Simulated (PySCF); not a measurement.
CH4ClFGeO

The system: CH4ClFGeO, a small molecule; neutral, singlet. The structure, one conformer, was relaxed in the gas phase by PBE0-D3(BJ)/def2-SVP. No frequency run checks that it is a minimum.

SMILES: FC(Cl)[O][GeH3]

```xyz
9

C     0.588   -0.949   -0.820
O     0.122   -0.778    0.412
Ge   -0.530    0.820    1.007
F     1.730   -0.255   -1.029
Cl   -0.594   -0.380   -2.085
H     0.773   -2.013   -1.029
H     0.210    1.958    0.297
H    -2.038    0.823    0.733
H    -0.216    0.750    2.504
```
Atoms count from 1 in this order.

Shieldings: GIAO PBE0/pcSseg-2. Shifts are against computed references at the same level: C TMS (σ 184.1 ppm), H TMS (σ 31.24 ppm). Core levels by delta-SCF with SCAN, pcX-2 on the ionised atom and pcseg-1 elsewhere, spin-free X2C (2p3/2 is the spin-free 2p value less a third of a first-order spin-orbit splitting); from the vacuum level, for chosen atoms.

Give the NMR and core-level values of the distinct atoms.


```csv
atoms,bonded to,σ (ppm),δ (ppm),core level (eV)
C1,1 Cl + 1 F + 1 O + 1 H,59.9,124.2,1s 296.19
O2,1 C + 1 Ge,205.6,-,1s 538.86
Ge3,1 O + 3 H,1433.0,-,-
F4,1 C,240.0,-,1s 693.14
Cl5,1 C,609.0,-,2p3/2 205.96
H6,1 C,24.14,7.10,-
H7 H8 H9,1 Ge,26.00,5.24,-
```

Values are those of this one static structure, with the three H of a rotating XH3 group averaged; atoms that internal rotation interchanges would show their mean in an NMR spectrum.

By CAM-B3LYP/def2-SVPD (TDDFT singlets, Tamm-Dancoff triplets, ionisation by delta-SCF), where does absorption start, and what does vertical ionisation take?

The lowest singlet lies at 7.30 eV (f 0.006), the strongest of the first 6 at 8.01 eV (f 0.054), the lowest triplet at 6.69 eV; vertical ionisation takes 11.27 eV.

Shieldings and excitations lack spin-orbit coupling, which matters at and next to atoms heavier than Zn.

The 3 runs behind this took 3.2 min in all, one thread each of Arm Neoverse V2 on a shared host, launched as `OMP_NUM_THREADS=1 python cluster_run.py task.json out`.
